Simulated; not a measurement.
Results of a calculation; reference values are marked as such.
Q: Mc, 115 electrons, occupied as [Rn] 5f14 6d10 7s2 7p3 (a chosen configuration; the ground configuration is not known). Level of theory: Dirac Kohn-Sham, PBE, spin-unpolarised, spherical densities, finite nucleus; open shells fill j = l - 1/2 first; Fermi nuclear charge, rms radius 6.1 fm (estimated from 0.836 A^(1/3) + 0.57 fm) (a radial shooting solver on a logarithmic mesh with Libxc functionals). Some entries of the table are withheld. Estimate them.

orbital  occ.  eigenvalue (hartree)  r(max) (bohr)
1s1/2       2             -7566.349       0.004892
2s1/2       2             -1558.068        0.03282
2p1/2       2             -1523.446        0.02088
2p3/2       4             -1058.626        0.03349
3s1/2       2             -420.1740        0.09505
3p1/2       2             -402.1257        0.08598
3p3/2       4             -289.2159         0.1103
3d3/2       4             -259.8921        0.08315
3d5/2       6             -241.3028        0.08898
4s1/2       2             -121.7090         0.2108
4p1/2       2             -112.6119         0.2047
4p3/2       4             -80.15779         0.2489
4d3/2       4             -65.80519         0.2348
4d5/2       6             -60.72788         0.2459
4f5/2       6             -41.93362            (1)
4f7/2       8             -40.42664            (2)
5s1/2       2             -32.47586         0.4187
5p1/2       2             -28.31265         0.4210
5p3/2       4             -18.84418         0.5031
5d3/2       4             -12.72809         0.5175
5d5/2       6             -11.41433         0.5400
6s1/2       2              -6.33317         0.8204
6p1/2       2                   (3)         0.8553
5f5/2       6              -4.13611         0.5727
5f7/2       8              -3.84451         0.5846
6p3/2       4                   (4)          1.045
6d3/2       4              -0.82739          1.219
6d5/2       6              -0.64796          1.291
7s1/2       2              -0.61358          1.825
7p1/2       2              -0.27046          2.108
7p3/2       1              -0.09420          2.966

A: 
(1) 4f5/2 r(max) (bohr): 0.2002
(2) 4f7/2 r(max) (bohr): 0.2049
(3) 6p1/2 eigenvalue (hartree): -4.76597
(4) 6p3/2 eigenvalue (hartree): -2.65655

Time and hardware: the calculation behind this took 0.32 s on one thread (processor not recorded).
